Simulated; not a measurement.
Worked example: C4H9FO + C3H5F3O → C4H10O + C3H4F4O

Gas-phase species: C4H9FO `CCOCCF`, singlet; C3H5F3O `COC(F)C(F)F`, singlet; C4H10O (diethyl ether) `CCOCC`, singlet; C3H4F4O `FCOC(F)C(F)F`, singlet. The partners trade F for H; both sit on C, so the bond types are kept.

Shapes, held fixed at every level: PBE0-D4/def2-TZVP. Flexible molecules stand in one conformer, not always the lowest. Programs: an electronic-structure code. The zero-point and thermal change to 298 K, harmonic and unscaled (PBE0-D4/def2-TZVP), is +0.3 kJ/mol.

At MP2/def2-TZVPP; 1 Eh = 2625.50 kJ/mol:

| species | energy (Eh) |
| --- | --- |
| C4H9FO | -332.310906 |
| C3H5F3O | -491.370727 |
| C4H10O | -233.181098 |
| C3H4F4O | -590.511695 |

Q: Work out ΔH(298 K) of the reaction at this level.

A: 
1. Products less reactants: (-233.181098) + (-590.511695) − [(-332.310906) + (-491.370727)] = -0.011160 Eh = -29.3 kJ/mol.
2. With the thermal change: -29.3 + (+0.3) = -29.0 kJ/mol.

Other levels give -32.3 (SPW92/def2-TZVPP) to -19.2 kJ/mol (HF/def2-TZVPP). No measured value is set beside it here.

Timing: 28 timed runs behind this (inputs of 12 to 15 atoms) took 0.85 s to 6.7 min of wall time each (median 7 s), on 4 to 8 threads of various Arm Neoverse and Intel Xeon processors. The hosts were shared with other jobs. The program was a development build.
